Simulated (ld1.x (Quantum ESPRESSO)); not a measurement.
**Sn (Z = 50) PAW: all-electron and pseudo phase curves**

* Element: Sn (Z = 50)
* Generator: ld1.x (Quantum ESPRESSO) 7.5
* Type: PAW
* Functional: PBE
* Relativity: non-relativistic
* Frozen core: [Kr]
* Valence charge: 14
* Reference configuration: 4d10 5s2 5p2
* Partial waves: 5s (bound): rcut 1.70, rcutus 2.35 bohr; 5s channel at 2.4 Ry: rcut 1.70, rcutus 2.35 bohr; 5p (bound): rcut 2.25, rcutus 2.75 bohr; 5p channel at 4.35 Ry: rcut 2.25, rcutus 2.75 bohr; 4d (bound): rcut 1.00, rcutus 1.20 bohr; 4d channel at 1.2 Ry: rcut 1.00, rcutus 1.20 bohr
* Local potential: all-electron potential smoothed inside 0.90 bohr (lloc = -1)
* Core correction: Bessel-smoothed model core inside 0.95 bohr
* Augmentation charge: PSQ, inside the norm-conserving radii

The phase is arctan(r·u′/u) with u = r·R(r), unwrapped; energies in Ry, scanned from -4 to 5 Ry. A pole is an energy at which the radial function vanishes at the test radius. The pseudo phase is shifted by a multiple of π to meet the all-electron one at the reference energy, and phase errors are pseudo minus all-electron; the curves can meet again beyond the range given. Levels narrower than the energy grid can be missing from the lists of poles.

| channel | radius (bohr) | reference energy (Ry) | poles, all-electron | poles, pseudo | unbroken range about the reference energy with phases within 0.05 rad | phase error 1 Ry above the reference energy (rad) |
| --- | --- | --- | --- | --- | --- | --- |
| s | 2.99 | -0.72 | 0.10 | 0.10 | the whole range | -0.000 |
| p | 2.99 | -0.28 | 1.01 | 1.00 | the whole range | -0.001 |
| d | 2.99 | -2.00 | -1.98, 2.78 | -1.98, 2.78 | the whole range | -0.000 |

The ghost test of this file was not conclusive. Its overlap operator is not positive definite in a basis up to 400 Ry (lowest eigenvalue s -0.60, p -0.04), so the file is unfit for use: the generalised eigenproblem breaks down once the basis is large enough, and its test numbers describe a broken file.

Phases in the p channel:

| E (Ry) | all-electron | pseudo |
| --- | --- | --- |
| -4.00 | 1.389 | 1.388 |
| -3.76 | 1.381 | 1.381 |
| -3.52 | 1.374 | 1.373 |
| -3.28 | 1.365 | 1.364 |
| -3.04 | 1.354 | 1.354 |
| -2.80 | 1.342 | 1.341 |
| -2.56 | 1.328 | 1.327 |
| -2.32 | 1.311 | 1.310 |
| -2.08 | 1.289 | 1.288 |
| -1.84 | 1.262 | 1.261 |
| -1.60 | 1.225 | 1.224 |
| -1.36 | 1.173 | 1.172 |
| -1.12 | 1.092 | 1.091 |
| -0.88 | 0.954 | 0.953 |
| -0.64 | 0.670 | 0.669 |
| -0.40 | 0.028 | 0.028 |
| -0.16 | -0.770 | -0.770 |
| 0.08 | -1.172 | -1.173 |
| 0.32 | -1.357 | -1.358 |
| 0.56 | -1.460 | -1.461 |
| 0.80 | -1.526 | -1.528 |
| 1.04 | -1.576 | -1.577 |
| 1.28 | -1.616 | -1.618 |
| 1.52 | -1.651 | -1.653 |
| 1.76 | -1.685 | -1.688 |
| 2.00 | -1.720 | -1.723 |
| 2.24 | -1.760 | -1.763 |
| 2.48 | -1.807 | -1.810 |
| 2.72 | -1.868 | -1.873 |
| 2.96 | -1.956 | -1.962 |
| 3.20 | -2.098 | -2.105 |
| 3.44 | -2.358 | -2.369 |
| 3.68 | -2.877 | -2.889 |
| 3.92 | -3.585 | -3.590 |
| 4.16 | -4.042 | -4.042 |
| 4.40 | -4.269 | -4.269 |
| 4.64 | -4.394 | -4.395 |
| 4.88 | -4.472 | -4.473 |

Timing: the calculation behind this needed 3 s on one thread (processor not recorded).
